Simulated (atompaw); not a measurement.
**Building the PAW (atompaw) potential for Fr (Z = 87) (PBEsol, scalar-relativistic).**

atompaw 4.2.0.5 input, output lines left out:

```
Fr 87
GGA-PBESOL scalarrelativistic loggrid 2001 logderivrange -4 5 226
7 7 5 4 0 0
7 0 1
7 1 0
0 0 0
c
c
c
c
c
v
v
c
c
c
c
v
v
c
c
c
c
2
3.00 2.85 2.95 2.65
n
n
y
0.2
y
2.5
n
custom rrkj gramschmidtortho besselshape
3 -0.5 troulliermartins
2.00
3.00
3.00
3.00
3.00
3.00
```

All-electron outer shells of the reference configuration (PBEsol, scalar-relativistic, ld1.x):

```json
{"shell": "5d", "level (eV)": "-57.61", "outermost node (bohr)": "0.47", "outermost maximum (bohr)": "0.90"}
{"shell": "6s", "level (eV)": "-28.53", "outermost node (bohr)": "0.88", "outermost maximum (bohr)": "1.58"}
{"shell": "6p", "level (eV)": "-12.24", "outermost node (bohr)": "1.01", "outermost maximum (bohr)": "1.93"}
{"shell": "7s", "level (eV)": "-2.17", "outermost node (bohr)": "2.12", "outermost maximum (bohr)": "4.58"}
{"shell": "7p", "level (eV)": "-0.58", "outermost node (bohr)": "2.81", "outermost maximum (bohr)": "6.92"}
```

Task: Does the generator finish with these settings?

Result: Yes, a potential is produced.

Task: Estimate the cutoffs (Ry, on a coarse ladder) from which the occupation-weighted sum of valence levels, in a spherical-Bessel basis at the reference potential, stays within 10 and 1 mRy of its value at 400 Ry.

Result: 12 Ry and 18 Ry.

Task: Does the potential have ghost states?

Result: Ghost state, extra bound levels that the all-electron valence spectrum of the same l lacks: s at -79.6 eV. A true bound ghost makes a file unfit for plane-wave use. The logarithmic derivative shows an extra or strongly shifted pseudo pole above the reference energy (p near 1.56 Ry).

Task: Is the overlap operator S = 1 + Σ q|β⟩⟨β| positive definite (Bessel basis up to 400 Ry)?

Result: Yes: its lowest eigenvalue is 0.07 (s channel).

Time and hardware: the atompaw run behind this took 32 s (wall time) on one thread (processor not recorded).
